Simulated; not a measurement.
Reaction (redistribution): `[Br][Sn][Br]` + `COB(C)O` → `[CH3][Sn][Br]` + `COB(O)Br`

Gas-phase electronic energies from the program, PBE0-D4/def2-TZVP geometries. CCSD(T)/CBS adds triple-zeta CCSD(T) − MP2 to the extrapolated MP2 energy (def2 sets, frozen cores). DFT in def2-TZVPP. Elements past krypton have def2 core potentials. For Br, Sn outer-core shells are correlated without core-valence functions, which leaves a few kJ/mol of doubt a bond. Scalar relativity is left out up to krypton. One conformer a species, not always the lowest.

```
        level  ΔE (kJ/mol)
    revPBE-D4        105.1
HF/def2-QZVPP        113.2
```

(1) What does CCSD(T)/CBS give? (Best estimate.)

Largest T1 diagnostic among the species: 0.012.

## Answers

(1) The calculation gave: +101.7 kJ/mol. The listed levels differ from it by 3.4, 11.5 kJ/mol.

Leaving LDA and LC-ωPBE aside and taking each functional with its dispersion term where it has one, the values, not all of them listed here, spread over 12.4 kJ/mol, from PBE-QIDH to BHLYP-D4. In def2-TZVPP, CCSD(T) changes the Hartree–Fock value by −18.5 kJ/mol (the triples alone add −1.9 kJ/mol) and MP2 changes it by −19.5 kJ/mol.

CCSD(T)/CBS has its own doubt, a few kJ/mol and more with outer-core shells, so smaller differences from it don't rank the levels.

Wall times of runs on species here (3 to 12 atoms): revPBE-D4/def2-TZVPP single point (4 runs), 1.1 to 2 s each; CCSD(T)/def2-TZVPP single point (4 runs), 7 s to 2.9 min each. They ran on 2 to 4 threads of Arm Neoverse V1 (where recorded). Some hosts were shared, so the times are rough. The program was a development build.
